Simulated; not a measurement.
Results at the PBE0-D4/def2-TZVP geometry: HOMO energy (B3LYP/def2-TZVPP) -5.88 eV; size of the dipole moment (PBE/def2-TZVPP) 1.83 D; LUMO energy (ωB97M-V/def2-TZVPP) 0.12 eV.

Each molecule was computed in one conformer, which needn't be the lowest.

(1) Which molecule gave them?
A. `CC1=CS1`
B. `C[Si]1(N)[AlH][S]1`
C. `O=COC=O`
D. `C=C[NH][GeH2][F]`

Answers

(1) B. The others give `C=C[NH][GeH2][F]`: -6.12, 1.93, 2.18; `O=COC=O`: -8.26, 3.06, 0.90; `CC1=CS1`: -5.10, 2.77, 2.07.

B3LYP here is the variant with VWN-RPA as its local correlation; programs differ in this.

Wall times of runs on species here: PBE0-D4/def2-TZVP vibrational analysis (2 runs), 80 to 88 s each. They ran on 2 threads of Arm Neoverse V1 or Arm Neoverse V2. Shared hosts; development build.
